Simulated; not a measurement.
Tb2+, configuration [Xe] 4f8 6s1 (not the ground configuration). Calculated with a radial shooting solver on a logarithmic mesh with Libxc functionals: scalar-relativistic Kohn-Sham, LDA (Slater exchange, Perdew-Wang correlation), spin-unpolarised, spherical densities, finite nucleus; Fermi nuclear charge, rms radius 5.06 fm.

X-ray form factor f0, the Fourier transform of the density (f0(0) = 63):

sin(theta)/lambda (1/angstrom)  f0 (electrons)
0.05                                    62.164
0.1                                     59.949
0.15                                    56.945
0.2                                     53.625
0.25                                    50.254
0.3                                     46.984
0.4                                     41.094
0.5                                     36.216
0.6                                     32.179
0.8                                     25.856
1                                       21.368
1.25                                    17.757
1.5                                     15.423
2                                       11.839

Timing: the calculation behind this needed 0.15 s (wall time) on one thread (processor not recorded).
